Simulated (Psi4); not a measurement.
CAlCl₂NO (SMILES O=C=[N][Al]([Cl])[Cl]), singlet, at a GFN2-xTB geometry (such geometries of metal compounds can be far from the true shape).

Psi4 was given this input:
```
memory 2 GB

molecule mol {
0 1
Al   -0.418228    0.200266   -0.170894
Cl   -2.022512   -1.019092   -0.224611
Cl   -0.307011    2.134568   -0.727266
N     1.098939   -0.526220    0.449043
C     2.109666   -1.010200    0.862041
O     3.086037   -1.477728    1.261000
}

set {
  basis cc-pvdz
  reference rhf
  freeze_core true
}

energy('ccsd')
print_variables()
```

Problem. What does this run give for the number of basis functions, total energy, nuclear repulsion energy?

Solution. 
- number of basis functions = 96
- total energy = -1329.123243 Ha
- nuclear repulsion energy = 356.6348 Eh

Problem. Roughly what does it cost on one core?

Solution. around 80 core-seconds (rough).
